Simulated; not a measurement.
Results of a calculation; reference values are marked as such.
Problem. The polonium ion Po+, [Hg] 6p3. Level of theory: non-relativistic Kohn-Sham, exchange-only PBE, spin-polarised, spherical densities, point nucleus (a radial shooting solver on a logarithmic mesh with Libxc functionals). Every spin shell is full or empty, so the densities are truly spherical. Functionals are evaluated on that one density, not self-consistently. Rank these orbital-free kinetic functionals by their error against the exact value of the orbitals, and give that value: Thomas-Fermi, von Weizsacker, TF + vW, TF + vW/9, TF + vW/5, LC94, APBEK, revAPBEK, Perdew 92, Thakkar, Pearson, LKT, PG1, DePristo-Kress, Ernzerhof.

Solution. Exact: 20674.8 hartree. From best to worst, with 100 (|E| - |E exact|)/|E exact| (equal figures are ties): LC94 +0.03, APBEK +0.06, DePristo-Kress -0.19, revAPBEK +0.19, Ernzerhof -0.46, Perdew 92 -0.66, TF + vW/9 -0.66, Thakkar -0.78, Pearson -0.81, TF + vW/5 +2.43, Thomas-Fermi -4.53, PG1 +12.18, LKT +15.63, TF + vW +30.29, von Weizsacker -65.18.

The run behind this took 0.45 s (wall time) on one thread (processor not recorded).
